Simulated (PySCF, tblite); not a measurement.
Species: C7H15OP.
Structure used (GFN2-xTB), in Å, numbered top down from 1:
```
atom  x, y, z in Å
C1     3.043   -1.032    0.911
C2     2.462   -0.680   -0.434
O3     3.117   -0.214   -1.334
C4     0.985   -0.915   -0.549
P5     0.091    0.364    0.504
C6     0.587    1.852   -0.474
C7    -1.637    0.119   -0.197
C8    -2.532    1.262    0.273
C9    -2.206   -1.219    0.265
H10    2.918   -2.096    1.103
H11    2.500   -0.484    1.681
H12    4.098   -0.778    0.947
H13    0.728   -1.897   -0.150
H14    0.662   -0.828   -1.590
H15    0.267    1.766   -1.512
H16    1.671    1.945   -0.442
H17    0.155    2.744   -0.025
H18   -1.578    0.131   -1.293
H19   -2.178    2.221   -0.101
H20   -3.551    1.114   -0.082
H21   -2.551    1.303    1.361
H22   -3.230   -1.334   -0.089
H23   -2.213   -1.271    1.352
H24   -1.622   -2.053   -0.117
```

Theory: PBE0/pcSseg-1 in PySCF (dipole) on a GFN2-xTB geometry, gas phase.

Take the most abundant isotopes and a rigid rotor. The values belong to one conformer with, in the numbering `[CH3:1][C:2](=[O:3])[CH2:4][P:5]([CH3:6])[CH:7]([CH3:8])[CH3:9]`, C1–C2–C4–P5 70°, C2–C4–P5–C6 66°, C4–P5–C7–C8 -168°.

(1) What are A, B and C (cm⁻¹)?

(2) What kind of rotor is it?

(3) What does the inertial defect say?

(4) Give the other two planar moments, Paa and Pbb, and the rms extents of the mass along the axes.

(5) Predict some low-J microwave lines.

Results:

(1) Ia = 201.73, Ib = 664.23, Ic = 742.29 u·Å²; 505379 MHz·u·Å²/I gives 2505, 760.9 and 680.8 MHz, that is A = 0.08357, B = 0.02538, C = 0.02271 cm⁻¹.

(2) A near-prolate asymmetric top; Ray's κ = -0.912.

(3) Not planar: Δ = Ic − Ia − Ib = -123.66 u·Å². For a rigid frame Δ = −2 Σ m c², so Σ m c² = 61.83 u·Å² lies off the ab plane: 16.33 from hydrogen and 45.51 from heavier atoms. The atom farthest from that plane is 1.86 Å away.

(4) Paa = Σ m a² = (Ib + Ic − Ia)/2 = 602.40 and Pbb = Σ m b² = (Ia + Ic − Ib)/2 = 139.90 u·Å². With the mass M = 146.09 u, the rms extents √(P/M) along a, b and c are 2.03, 0.98, 0.65 Å.

(5) The dipole components are |μa| = 2.26 D, |μb| = 1.28 D, |μc| = 0.49 D. Intensities carry the squares of the components, which stand as 1.00 : 0.32 : 0.05 (a : b : c). Some lines, for components of 0.1 D or more:

| type | branch | J(Ka,Kc) | MHz | lower level (cm⁻¹) |
| --- | --- | --- | --- | --- |
| a | Q | 3(1,2) ← 3(1,3) | 480 | 0.340 |
| c | Q | 3(1,3) ← 3(0,3) | 1556 | 0.288 |
| c | Q | 2(1,2) ← 2(0,2) | 1667 | 0.144 |
| b | Q | 1(1,0) ← 1(0,1) | 1824 | 0.048 |
| a | R | 2(1,1) ← 1(1,0) | 2963 | 0.109 |
| a | R | 3(1,3) ← 2(1,2) | 4203 | 0.200 |
| a | R | 3(0,3) ← 2(0,2) | 4314 | 0.144 |
| c | R | 2(1,1) ← 1(0,1) | 4788 | 0.048 |
| b | Q | 2(2,1) ← 2(1,2) | 5473 | 0.200 |
| b | Q | 3(2,2) ← 3(1,3) | 5595 | 0.340 |
| c | R | 3(2,1) ← 2(1,1) | 9572 | 0.208 |
| b | R | 3(2,1) ← 2(1,2) | 9812 | 0.200 |
| c | R | 3(3,0) ← 2(2,0) | 13246 | 0.382 |

Its GFN2-xTB frequencies are all real (lowest 21 cm⁻¹). No vibrational averaging or centrifugal distortion is included, and the geometry carries the error of its method. A rigid rotor knows nothing of internal rotation, which can split or shift real lines.

Wall-clock, with 24 atoms in the input: PBE0/pcSseg-1 NMR shielding in PySCF, 72 s, on one thread of Intel Xeon Platinum 8488C. The hosts were shared with other jobs, which can slow a run.
